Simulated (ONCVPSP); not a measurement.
**Configuration tests for Po (ONCV)**

polonium (Po), optimised norm-conserving Vanderbilt (ONCV), made with ONCVPSP 4.0.1 (BLYP, scalar-relativistic). Core [Kr] 4d10 4f14, reference 5s2 5p6 5d10 6s1 6p5. Waves: 5s+6s: rc 1.40 bohr, ncon 4, nbas 8, qcut 7.8 1/bohr, 2 projectors; 5p+6p: rc 1.60 bohr, ncon 4, nbas 7, qcut 9.5 1/bohr, 2 projectors; 5d: rc 1.30 bohr, ncon 4, nbas 8, qcut 6.5 1/bohr, local. Local part: the d channel. Core correction: polynomial model core, fcfact 0.7.

Energies are relative to the spin-unpolarised reference configuration 5s2 5p6 5d10 6s1 6p5; without spin polarisation the order of configurations can differ from experiment.

```
valence configuration  charge  ΔE all-electron (eV)  error AE − PS (meV)
 5s2 5p6 5d10 6s2 6p4       0               -11.497                 +1.5
 5s2 5p6 5d10 6s2 6p3      +1                -2.416                 -3.0
 5s2 5p6 5d10 6s2 6p2      +2                14.492                  -12
 5s2 5p5 5d10 6s2 6p4      +1               102.041                 -268
```

Note: no bound ghost flagged; GHOST(+) flagged for s at 55.1 eV.

Run time: the ONCVPSP run behind this needed 4.3 s (wall time) on one thread (processor not recorded).
